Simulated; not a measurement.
Cl₅Ta, charge +2, triplet, geometry from GFN2-xTB of the parent state (such geometries of metal compounds can be far from the true shape) (the multiplicity is a formal guess) (core potentials on Ta); R2SCAN/def2-SVP.

Here is a job for the program.
Input:
```yaml
crystal:
  periodic: [false, false, false]
  atoms:
    - {symbol: Ta, position_ang: [-0.14669196, 0.07679948, -0.00835459]}
    - {symbol: Cl, position_ang: [1.88890779, -0.82626700, 1.17151376]}
    - {symbol: Cl, position_ang: [-1.41439226, 0.47835746, -1.79518920]}
    - {symbol: Cl, position_ang: [0.20010152, 2.10149858, 0.79043870]}
    - {symbol: Cl, position_ang: [1.45554017, -0.99023318, -1.40972975]}
    - {symbol: Cl, position_ang: [-1.50024469, -1.09314185, 1.27884206]}
basis:
  gaussian:
    orbitals: def2-SVP
hamiltonian:
  xc: r2scan
total_charge: 2
magnetization: {spin_polarized: true, initial_magnetization: 2}
```

Output, abridged:

```
Functional definition: r2SCAN
1279 factors; their error is unknown
mean field evaluation 1: about -64121.3561 eV, gradient 2.4e1 eV
mean field evaluation 2: about -64096.0162 eV, gradient 5.7e1 eV
mean field evaluation 4: about -64123.9081 eV, gradient 1.0e1 eV
mean field evaluation 8: about -64124.4113 eV, gradient 3.3e0 eV
mean field evaluation 16: about -64124.4968 eV, gradient 3.1e-2 eV
mean field evaluation 32: about -64124.4138 eV, gradient 4.2e-5 eV
mean field evaluation 64: about -64124.1108 eV, gradient 4.4e-1 eV
mean field evaluation 96: about -64124.3318 eV, gradient 2.5e0 eV
mean field evaluation 128: about -64124.2983 eV, gradient 2.3e0 eV
mean field evaluation 160: about -64123.4099 eV, gradient 3.0e0 eV
mean field -64124.41376433 eV, -2356.5287407503 hartree, gradient 5.1e-6 eV, S^2 2.010335; 10 other end points of the search recorded, 0 dependent functions left out
reference -64124.41378174 eV, -2356.5287413901 hartree; 49, 47 occupied and 73, 75 virtual orbitals, 1279 factors
Total energy: -64124.41378174 eV, -2356.5287413901 hartree
```
